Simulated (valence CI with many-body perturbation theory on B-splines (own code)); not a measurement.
**Which ion has this spectrum?**

A relativistic CI+MBPT calculation for an atom or ion with 65 electrons gives these levels (cm⁻¹):

| J | Parity | E | g |
| --- | --- | --- | --- |
| 3/2 | odd | 0 | 1.34 |
| 3/2 | even | 1180407 | 0.79 |
| 3/2 | odd | 1344406 | 1.46 |
| 5/2 | odd | 1377039 | 1.20 |
| 1/2 | odd | 1420981 | 0.66 |
| 5/2 | even | 1465350 | 1.20 |
| 5/2 | even | 2121204 | 1.47 |
| 1/2 | even | 2215972 | 2.04 |
| 3/2 | even | 2223440 | 1.19 |

The energies are calculated, and their last digits are not significant.

Problem. Which is it?
A. Lr38+
B. Sg41+
C. No37+
D. Db40+

Solution. D. Db40+, ground level (5s^2 5p1/2^2 5p3/2) J=3/2.

Timing: the run behind this took 1.9 min of wall time on one thread of AMD EPYC 7R43 (Zen 3). The host was shared with other jobs, which can slow a run.
